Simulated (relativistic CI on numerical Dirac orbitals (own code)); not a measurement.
Slater and spin-orbit integrals, Fm XLVI

These numbers are calculated, not measured: Dirac-Coulomb-Breit CI, separate exchange-only KLI orbitals for each configuration, model QED, unscaled Slater integrals (own radial code, finite nucleus).

Slater integrals F^k, G^k are unscaled and averaged over j, outside the closed core [Ar] 3d10; ζ comes from projecting the Hamiltonian with its Breit term on Σ l·s of the shell.

- 4s2 4p6 4d10 4f9: F^2(4f,4f) = 379540, F^4(4f,4f) = 248250, F^6(4f,4f) = 181830, ζ(4f) = 48596 cm⁻¹; <r>(4f) = 0.2785, <r^2>(4f) = 0.08846 (bohr units).
- 4s2 4p6 4d9 4f10: ζ(4d) = 238910, F^2(4f,4f) = 379020, F^4(4f,4f) = 247890, F^6(4f,4f) = 181560, F^2(4d,4f) = 337860, F^4(4d,4f) = 219310, G^1(4d,4f) = 346120, G^3(4d,4f) = 238380, G^5(4d,4f) = 175030, ζ(4f) = 48295 cm⁻¹; <r>(4d) = 0.2974, <r^2>(4d) = 0.1013, <r>(4f) = 0.2789, <r^2>(4f) = 0.08867 (bohr units).
- 4s2 4p5 4d10 4f10: ζ(4p) = 2.1734e+06, F^2(4f,4f) = 379070, F^4(4f,4f) = 247920, F^6(4f,4f) = 181580, F^2(4p,4f) = 346610, G^2(4p,4f) = 277810, G^4(4p,4f) = 202760, ζ(4f) = 48190 cm⁻¹; <r>(4p) = 0.2904, <r^2>(4p) = 0.09602, <r>(4f) = 0.2788, <r^2>(4f) = 0.08865 (bohr units).

Averages of the first 8 configurations, taken without configuration mixing, which lowers the lowest level and can move excited configurations by several eV; other configurations of the list can lie among them:

```csv
Configuration,Parity,States,Average energy above the lowest level (eV)
4s2 4p6 4d10 4f9,odd,2002,59.4
4s2 4p6 4d9 4f10,even,10010,486.7
4s2 4p5 4d10 4f10,odd,6006,973.7
4s2 4p6 4d10 4f7 5s2,odd,3432,838.0
4s 4p6 4d10 4f10,even,2002,1440.6
4p6 4d10 4f11,odd,364,2825.8
4p6 4d10 4f10 5s,even,2002,3208.9
4p6 4d10 4f9 5s2,odd,2002,3607.9
```

Timing: the calculation behind this needed 1.5 s of wall time on one thread (processor not recorded).
